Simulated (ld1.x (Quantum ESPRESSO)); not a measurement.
ruthenium: PAW pseudisation with PBE, scalar-relativistic reference atom.

ld1.x (Quantum ESPRESSO) 7.5 input, shortened:

```
&input
   title='Ru', zed=44., rel=1, dft='PBE', iswitch=3,
   config='[Kr] 4d7 5s0.5 5p0'
 /
 &inputp
   pseudotype=3, lpaw=.true., tm=.true., lloc=-1, rcloc=1.50,
   nlcc=.true., rcore=1.40,
   which_augfun='BESSEL', rmatch_augfun=1.25
 /
6
4S  1  0   2.00   0.00  1.30  1.45  0.0
5S  2  0   0.50   0.00  1.30  1.45  0.0
4P  2  1   6.00   0.00  1.60  1.90  0.0
5P  3  1   0.00   0.00  1.60  1.90  0.0
4D  3  2   7.00   0.00  1.80  1.95  0.0
4D  3  2   0.00   0.25  1.80  1.95  0.0
 &test
   configts(1)='4s2 4p6 4d7 5s0.5 5p0'
 /
```

All-electron outer shells of the reference configuration (PBE, scalar-relativistic, ld1.x):

| shell | level (eV) | outermost node (bohr) | outermost maximum (bohr) |
| --- | --- | --- | --- |
| 3d | -276.60 | – | 0.30 |
| 4s | -79.90 | 0.48 | 0.92 |
| 4p | -49.97 | 0.49 | 0.98 |
| 4d | -8.72 | 0.48 | 1.21 |
| 5s | -7.26 | 1.23 | 2.66 |
| 5p | -3.38 | 1.40 | 3.55 |

Results:

| Quantity | Value |
| --- | --- |
| Largest excitation error | +21 meV (all-electron minus pseudo) for 4s2 4p6 4d4 5s0 5p0, out of 7 test configurations |
| Lowest eigenvalue of the overlap operator | -0.26 (p channel); it is negative, so in a basis up to 400 Ry S is not positive definite and the file is unfit for use |

The ghost test of this file was not conclusive. Its overlap operator is not positive definite in a basis up to 400 Ry (lowest eigenvalue p -0.26), so the file is unfit for use: the generalised eigenproblem breaks down once the basis is large enough, and its test numbers describe a broken file.

Generation and tests took about 2.1 s on one core of a shared server CPU.
